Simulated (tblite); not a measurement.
C₄H₈F₂O.
Numbering: `[CH3:1][O:2][CH2:3][C@@H:4]([F:5])[CH2:6][F:7]` (hydrogens: H8, H9, H10 on C1; H11, H12 on C3; H13 on C4; H14, H15 on C6)

Computed with GFN2-xTB (tblite), gas phase: Langevin dynamics at 400 K from the optimised GFN2-xTB geometry, time step 0.5 fs, friction 0.01 fs⁻¹, 2000 steps.

The start geometry, which sets the zero of energy:
```
atom  x, y, z in Å
C1      2.293    0.140    0.499
O2      1.010    0.480    0.030
C3      0.230   -0.642   -0.295
C4     -1.140   -0.156   -0.772
F5     -1.883   -1.264   -1.118
C6     -1.853    0.636    0.318
F7     -2.831    1.433   -0.215
H8      2.861   -0.410   -0.260
H9      2.795    1.078    0.723
H10     2.231   -0.471    1.408
H11     0.700   -1.234   -1.094
H12     0.099   -1.295    0.583
H13    -1.044    0.457   -1.675
H14    -2.337   -0.038    1.032
H15    -1.135    1.293    0.814
```

Question: These frames come from the run, each turned onto the start geometry. Order them by potential energy, lowest first.
A.
```
atom  x, y, z in Å
C1      2.338    0.173    0.432
O2      1.053    0.272   -0.214
C3      0.153   -0.783   -0.148
C4     -1.158   -0.195   -0.846
F5     -1.961   -1.248   -1.205
C6     -1.825    0.621    0.277
F7     -2.612    1.604   -0.209
H8      3.137    0.477   -0.315
H9      2.507    0.943    1.258
H10     2.536   -0.812    0.687
H11     0.508   -1.639   -0.668
H12    -0.160   -1.023    0.820
H13    -0.953    0.337   -1.815
H14    -2.403    0.053    1.009
H15    -1.163    1.229    0.916
```
B.
```
atom  x, y, z in Å
C1      2.389    0.264    0.218
O2      1.107    0.568    0.357
C3      0.288   -0.565    0.080
C4     -1.142   -0.237   -0.615
F5     -1.808   -1.449   -0.868
C6     -2.008    0.627    0.264
F7     -2.148    1.900   -0.282
H8      3.016    0.966    0.594
H9      2.580   -0.603    0.834
H10     2.584   -0.100   -0.841
H11     0.774   -1.291   -0.632
H12    -0.075   -1.207    0.933
H13    -0.954    0.049   -1.640
H14    -2.951    0.213    0.284
H15    -1.653    0.874    1.292
```
C.
```
atom  x, y, z in Å
C1      2.322    0.147    0.413
O2      0.917    0.421    0.336
C3      0.224   -0.697   -0.090
C4     -1.058   -0.176   -0.771
F5     -1.902   -1.175   -1.112
C6     -1.882    0.705    0.315
F7     -2.824    1.385   -0.357
H8      2.678    0.116   -0.585
H9      2.796    0.982    0.869
H10     2.532   -0.850    0.969
H11     0.817   -1.353   -0.777
H12    -0.139   -1.338    0.774
H13    -0.815    0.412   -1.663
H14    -2.415   -0.083    0.936
H15    -1.255    1.511    0.721
```
D.
```
atom  x, y, z in Å
C1      2.346    0.090    0.511
O2      1.248    0.506   -0.226
C3      0.238   -0.504   -0.337
C4     -1.131    0.006   -0.810
F5     -1.801   -1.174   -1.302
C6     -1.942    0.542    0.323
F7     -3.100    1.159   -0.070
H8      2.932   -0.721    0.053
H9      3.020    0.997    0.561
H10     2.150   -0.370    1.467
H11     0.479   -1.317   -1.024
H12     0.061   -0.921    0.677
H13    -1.072    0.613   -1.709
H14    -2.103   -0.230    1.059
H15    -1.329    1.333    0.804
```
E.
```
atom  x, y, z in Å
C1      2.288    0.245    0.450
O2      0.946    0.370    0.220
C3      0.167   -0.742   -0.234
C4     -1.207   -0.262   -0.710
F5     -1.950   -1.464   -0.840
C6     -1.860    0.616    0.316
F7     -2.235    1.853   -0.283
H8      2.562    1.045    1.109
H9      2.664   -0.704    0.837
H10     2.915    0.450   -0.500
H11     0.814   -1.257   -1.053
H12    -0.094   -1.402    0.635
H13    -1.076    0.202   -1.679
H14    -2.846    0.272    0.680
H15    -1.093    0.786    1.030
```

Answer: D (0.423 eV), C (0.564 eV), E (0.648 eV), A (0.771 eV), B (1.054 eV).

In the order of the answer:

| t (fs) | E above start (eV) | largest force (eV/Å) | rms force component (eV/Å) | rms distance from start (Å) | rms bond change (Å) | bond most changed (Å) |
| --- | --- | --- | --- | --- | --- | --- |
| 75 | 0.423 | 1.93 | 0.645 | 0.269 | 0.026 | C4–F5 +0.065 |
| 275 | 0.564 | 2.16 | 0.792 | 0.310 | 0.039 | C4–C6 +0.100 |
| 750 | 0.648 | 2.56 | 0.847 | 0.963 | 0.035 | C3–H11 +0.064 |
| 500 | 0.771 | 2.73 | 0.897 | 0.439 | 0.038 | C3–C4 +0.068 |
| 925 | 1.054 | 4.19 | 1.301 | 0.977 | 0.048 | C3–C4 +0.094 |

The cost below is that of the whole dynamics run. The run took 11 s wall on one thread of an AMD EPYC 7R43, shared host, and the process peaked at 0.18 GiB of memory.
